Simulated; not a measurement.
Values are calculated unless marked as measured or tabulated.
Species: Fr. Configuration: [Rn] 7s1. Level of theory: Dirac Kohn-Sham, PBE, spin-unpolarised, spherical densities, finite nucleus; Fermi nuclear charge, rms radius 5.6951 fm (a radial shooting solver on a logarithmic mesh with Libxc functionals).

Radial electron density D(r) = 4 pi r^2 rho(r):

```
   r/bohr * D(r) (the largest magnitude, 165, reaches the edge; | marks zero)
 0.001829 |            *
 0.002146 |              *
 0.002538 |                 *
 0.003003 |                     *
 0.003524 |                         *
 0.004168 |                             *
 0.004892 |                                 *
 0.005787 |                                     *
 0.006791 |                                        *
 0.008033 |                                          *
 0.009427 |                                           *
  0.01115 |                                          *
  0.01319 |                                         *
  0.01548 |                                       *
  0.01831 |                                      *
  0.02149 |                                      *
  0.02542 |                                        *
  0.02983 |                                             *
  0.03529 |                                                  *
  0.04141 |                                                      *
  0.04899 |                                                      *
  0.05795 |                                                  *
    0.068 |                                              *
  0.08044 |                                           *
   0.0944 |                                             *
   0.1117 |                                                  *
    0.131 |                                                    *
    0.155 |                                               *
   0.1819 |                                     *
   0.2152 |                               *
   0.2546 |                                *
   0.2987 |                                   *
   0.3534 |                                   *
   0.4147 |                           *
   0.4906 |                  *
   0.5757 |             *
    0.681 |          *
   0.7991 |         *
   0.9453 |       *
    1.118 |     *
    1.312 |   *
    1.552 |  *
    1.822 | *
    2.155 | *
    2.529 |*
    2.992 |*
    3.511 *
    4.153 *
    4.912 *
    5.765 *
    6.819 *
    8.003 *
    9.467 *
    11.11 *
    13.14 *
    15.42 *
```

D(r) has 4 maxima, at r = 0.00973, 0.0456, 0.127, 0.318 bohr, and minima at 0.0195, 0.0804, 0.228 bohr, inside which lie 2.04, 10.93, 30.10 electrons.

The run behind this needed 0.19 s on one thread (processor not recorded).
